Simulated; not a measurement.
`CC[SiH2]PO` and `C#C[SiH2]CC` differ in one atom or group.

PBE0-D4/def2-TZVP geometries, multiplicity 1. Each molecule was computed in one conformer, which needn't be the lowest.

| property | `CC[SiH2]PO` |
| --- | --- |
| size of the dipole moment (ωB97M-V/def2-TZVPP) / D | 0.72 |
| size of the dipole moment (B3LYP/def2-TZVPP) / D | 0.74 |
| HOMO energy (B3LYP/def2-TZVPP) / eV | -6.61 |
| size of the dipole moment (PBE/def2-TZVPP) / D | 0.90 |
| HOMO energy (PBE/def2-TZVPP) / eV | -5.67 |
| HOMO–LUMO gap (ωB97M-V/def2-TZVPP) / eV | 10.17 |

Task: What does the change do to each property? (An estimate is asked.)

Result: the program gave:
| property | `C#C[SiH2]CC` | shift |
| --- | --- | --- |
| size of the dipole moment (ωB97M-V/def2-TZVPP) / D | 0.85 | 0.13 |
| size of the dipole moment (B3LYP/def2-TZVPP) / D | 0.85 | 0.11 |
| HOMO energy (B3LYP/def2-TZVPP) / eV | -7.79 | -1.18 |
| size of the dipole moment (PBE/def2-TZVPP) / D | 0.90 | 0.00 |
| HOMO energy (PBE/def2-TZVPP) / eV | -6.82 | -1.15 |
| HOMO–LUMO gap (ωB97M-V/def2-TZVPP) / eV | 12.10 | 1.93 |

With PBE0 the HOMO falls by 1.21 eV and the LUMO rises by 0.54 eV, so the gap widens by about 1.75 eV. PBE moves the HOMO by -1.15 eV and ωB97M-V by -1.32 eV. Dipoles are sizes alone; their direction can turn.

B3LYP here is the variant with VWN-RPA as its local correlation; programs differ in this.

Positive LUMOs are unbound, so they and the gaps depend on the basis.

Wall-clock times of runs on species here (13 to 14 atoms): PBE0-D4/def2-TZVPP single point (2 runs), 3.1 to 3.4 s each; wB97M-V/def2-TZVPP single point (2 runs), 13 s each; PBE0-D4/def2-TZVP relaxation (2 runs), 23 to 54 s each. They ran on 4 threads of Arm Neoverse V2. The hosts were shared with other jobs. The program was a development build.
